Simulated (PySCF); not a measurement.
Compound: Cu(THT)H, C4H9CuS (singlet state).
Bonds: Cu1–S2, S2–C3, S2–C6, C3–C4, C4–C5, C5–C6. Hydrogens: H15 on Cu1; H7, H8 on C3; H9, H10 on C4; H11, H12 on C5; H13, H14 on C6.

Computed by this run: PBE0-D3(BJ)/def2-SVP geometry optimisation, gas phase in PySCF; density fitting, grid level 1; the optimiser is geomeTRIC in internal coordinates, started from a GFN2-xTB structure with every atom displaced at random (about 0.03 Å).

Step 0: E = -59742.3043 eV
```
atom  x, y, z in Å  |  force x, y, z in eV/Å
Cu1     0.5509    1.5142   -2.2339   -0.210   0.051   0.558
S2      0.4537    1.4821    0.0371   -0.150   0.393  -0.125
C3      1.3242   -0.0840    0.3247    5.287   1.795   0.141
C4      0.4701   -1.0435    0.9202   -5.682   0.212   1.645
C5     -0.9585   -0.7889    0.1902    1.283   1.648   3.615
C6     -1.1832    0.7417    0.3423   -1.399  -0.300  -0.499
H7      2.2320    0.1385    1.0333   -1.401  -0.108  -1.145
H8      1.8332   -0.4125   -0.6122   -0.570   0.047   0.245
H9      0.6945   -2.0624    0.8397    0.970  -1.897  -0.446
H10     0.2466   -0.8819    2.0322    0.542   0.093  -1.174
H11    -0.8985   -1.0531   -0.8058    0.143  -0.709  -2.704
H12    -1.7594   -1.3195    0.6871   -0.453  -0.457   0.172
H13    -1.9732    1.1552   -0.3932    1.268  -0.519   0.953
H14    -1.5187    1.0134    1.3823    0.299  -0.219  -0.727
H15     0.4535    1.5245   -3.7001    0.072  -0.029  -0.508
```

Step 1: E = -59743.0153 eV
```
atom  x, y, z in Å  |  force x, y, z in eV/Å
Cu1     0.5247    1.5175   -2.2207   -0.151   0.036   0.193
S2      0.4612    1.5005    0.0480   -0.101   0.132  -0.110
C3      1.3742   -0.0559    0.3504    1.125   0.103  -0.045
C4      0.3971   -1.0359    0.9212   -1.469  -0.504   0.035
C5     -0.9659   -0.7777    0.2236    0.826   0.299   0.364
C6     -1.1705    0.7255    0.3520   -0.301  -0.157  -0.095
H7      2.2312    0.1687    1.0089   -0.226  -0.011   0.117
H8      1.8306   -0.3933   -0.5922   -0.242  -0.062  -0.095
H9      0.6827   -2.0915    0.8059    0.303   0.057  -0.085
H10     0.2250   -0.8728    1.9975    0.260   0.089   0.058
H11    -0.8930   -1.0548   -0.8384   -0.119  -0.061  -0.058
H12    -1.7845   -1.3306    0.7077   -0.009  -0.049  -0.109
H13    -1.8972    1.1222   -0.3652   -0.014   0.114  -0.107
H14    -1.5053    1.0005    1.3620    0.059   0.040   0.072
H15     0.4568    1.5014   -3.7168    0.059  -0.024  -0.135
```

Step 2: E = -59743.0735 eV
```
atom  x, y, z in Å  |  force x, y, z in eV/Å
Cu1     0.4955    1.5133   -2.2121   -0.077   0.018   0.051
S2      0.4558    1.5026    0.0524    0.124   0.092  -0.064
C3      1.3872   -0.0593    0.3636    0.107  -0.009  -0.238
C4      0.3760   -1.0413    0.9194   -0.121  -0.251   0.097
C5     -0.9535   -0.7651    0.2269    0.097  -0.011  -0.070
C6     -1.1800    0.7315    0.3499   -0.053  -0.038   0.022
H7      2.2232    0.1538    1.0374    0.036   0.053   0.168
H8      1.8104   -0.4042   -0.5905   -0.046   0.022  -0.031
H9      0.7107   -2.0847    0.7850    0.004   0.116  -0.035
H10     0.2553   -0.8819    2.0016    0.017   0.015   0.088
H11    -0.8856   -1.0394   -0.8425   -0.063  -0.004   0.117
H12    -1.7769   -1.3307    0.6892   -0.036  -0.012  -0.080
H13    -1.8937    1.1374   -0.3769   -0.027   0.012  -0.058
H14    -1.5109    1.0134    1.3597    0.007   0.012   0.045
H15     0.4538    1.4785   -3.7192    0.031  -0.014  -0.011
```

Task: Estimate the geometry and energy of step 3. (The exact step hangs on the optimiser's Hessian estimate; all steps are aligned on step 2, rigid shifts and turns removed.)

Result: E = -59743.0793 eV, largest force 0.106 eV/Å
```
atom  x, y, z in Å  |  force x, y, z in eV/Å
Cu1     0.4833    1.5132   -2.2092   -0.042   0.009   0.012
S2      0.4606    1.5069    0.0521    0.057   0.003  -0.019
C3      1.3907   -0.0592    0.3634    0.024   0.002  -0.038
C4      0.3733   -1.0451    0.9211    0.053  -0.059   0.070
C5     -0.9522   -0.7642    0.2269    0.006   0.014  -0.040
C6     -1.1786    0.7333    0.3508   -0.040   0.002   0.004
H7      2.2208    0.1557    1.0512   -0.042   0.002   0.003
H8      1.8079   -0.4005   -0.5944    0.008   0.010   0.011
H9      0.7168   -2.0822    0.7769   -0.019   0.037  -0.021
H10     0.2615   -0.8892    2.0077   -0.006  -0.003  -0.019
H11    -0.8881   -1.0369   -0.8412   -0.007  -0.002   0.051
H12    -1.7832   -1.3303    0.6753   -0.014   0.003  -0.022
H13    -1.8898    1.1400   -0.3806   -0.002  -0.011   0.002
H14    -1.5084    1.0169    1.3619    0.008   0.000  -0.003
H15     0.4525    1.4656   -3.7180    0.016  -0.008   0.008
```

The energy changes by -0.0058 eV. The first-order estimate −F·Δx gives -0.0098 eV and the mean of the old and new forces, exact on a quadratic surface, -0.0058 eV. The step makes an angle of 59° with the force vector and moves no atom by more than 0.015 Å.

What follows is the cost of the whole optimisation. On an Arm Neoverse V1 with one thread, shared host, this took 2.1 min and 0.60 GiB of memory at its peak.
